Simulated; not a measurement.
Reactions of CH$_{3}$BSTe (`[TeH]B1CS1`).

Isolated molecules relaxed with PBE0-D4/def2-TZVP; ΔE leaves out vibrations. CBS: MP2 limit from def2 TZ/QZ plus the TZ coupled-cluster correction, frozen cores. This one scheme is used for every species, atoms too. DFT in def2-TZVPP. No spin–orbit coupling; open shells (•) take unrestricted orbitals. Spin–orbit coupling would lower the free atoms: a little for B, C, S; strongly for Te. def2 core potentials past Kr. Bonds to Ga, Te are less sure, by a few kJ/mol each and by 10 to 20 or more in all where they break to atoms, as the def2 sets lack core-valence functions. Scalar relativity is left out up to krypton. Each species was taken in one conformer, which may not be the lowest.

```
                                                            reaction  ωB97X-V (kJ/mol)  HF/CBS(def2) (kJ/mol)  PBE0-D4 (kJ/mol)  ωB97M-V (kJ/mol)  CCSD(T)/CBS(def2) (kJ/mol)
                                  `[TeH]B1CS1` + H₂ → H₂Te + `B1CS1`                33                      7                44                34                          45
                 `[TeH]B1CS1` + `N[SiH3]` → `N[SiH2][TeH]` + `B1CS1`                -9                    -14                -9               -11                          -6
`[TeH]B1CS1` + `[CH3][GaH][CH]=O` → `[CH3][GaH][B]1CS1` + `O=C[TeH]`                30                     38                23                30                          29
                                `[TeH]B1CS1` + NH₃ → `NB1CS1` + H₂Te               -53                    -68               -46               -55                         -38
             `[TeH]B1CS1` + `[NH2][GaH2]` → `[GaH2][NH]B1CS1` + H₂Te               -51                    -67               -46               -53                         -41
     `[TeH]B1CS1` + `O[SiH2][SiH3]` → `OB1CS1` + `[SiH3][SiH2][TeH]`               -36                    -38               -42               -38                         -30
               `[TeH]B1CS1` + `CC[SiH3]` → `CC[SiH2][TeH]` + `B1CS1`                -7                    -10                -6                -8                          -5
                                `[TeH]B1CS1` + H–F → `FB1CS1` + H₂Te               -60                    -83               -47               -61                         -40
                            `[TeH]B1CS1` → B• + C• + 3 H• + S• + Te•              2402                   1679              2430              2396                        2394
 `[TeH]B1CS1` + `C[SiH](O)[SiH3]` → `O[SiH]([SiH3])[TeH]` + `CB1CS1`               -21                    -24               -24               -23                         -18
```

Largest T1 diagnostic: 0.016, for `B1CS1`.

Wall-clock times of runs on species here (2 to 12 atoms): PBE0-D4/def2-TZVPP single point (23 runs), 0.05 to 5.5 s each on 2 to 4 threads; wB97X-V/def2-TZVPP single point (23 runs), 0.15 to 13 s each on 2 to 4 threads; B97M-V/def2-TZVPP single point (22 runs), 0.15 to 16 s each on 2 to 4 threads; PBE0-D4/def2-TZVP relaxation (23 runs), 0.15 s to 4.2 min each on 2 to 4 threads, plus one NVIDIA H100 GPU for one of the runs; CCSD(T)/def2-TZVPP single point (23 runs), 0.1 s to 2.4 min each on 2 to 4 threads, plus one NVIDIA H100 GPU for 2 of the runs; PBE0-D4/def2-TZVP vibrational analysis (22 runs), 0.15 s to 3.1 min each on 2 to 4 threads, plus one NVIDIA H100 GPU for one of the runs. They ran on various AMD EPYC, Arm Neoverse and Intel Xeon processors (where recorded). Some hosts and some GPUs were shared, and the program was a development build.
